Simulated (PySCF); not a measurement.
Gas-phase reaction: Ga(CH₃)₃.NH₃ + 5 C₃H₄ (propyne) ⇌ Ga(CH₃)₂NH₂ + 4 C₄H₆ (cyclic)

Method: PySCF energies plus ideal-gas RRHO corrections (1 bar). † marks an energy on the PBE0/def2-TZVP geometry and frequencies. MP2 freezes the core. All species are closed-shell singlets. B3LYP is the form with VWN-RPA correlation. Ga: all electrons, no relativistic terms. Adducts (Ga(CH₃)₃.NH₃) have no counterpoise correction, and HF, PBE, BLYP, B3LYP and PBE0 lack dispersion. Ga(CH₃)₂NH₂: computed as isolated molecules; such fragments, hydroxides, amides, oligomers or adducts are transient or little studied in the gas. MP2 isn't extrapolated to the basis-set limit.

r2SCAN/def2-TZVP† gives ΔH°(298 K) = -247 kJ.

What do BLYP/def2-TZVP†, MP2/def2-SVP†, B3LYP/def2-TZVP† give?

BLYP/def2-TZVP†: -122 kJ; MP2/def2-SVP†: -226 kJ; B3LYP/def2-TZVP†: -171 kJ. For scale, ΔH°(298 K) is -247 kJ at this level, -240 kJ at ωB97M-V/def2-TZVP†, and runs from -406 to -122 kJ over the 17 levels computed.
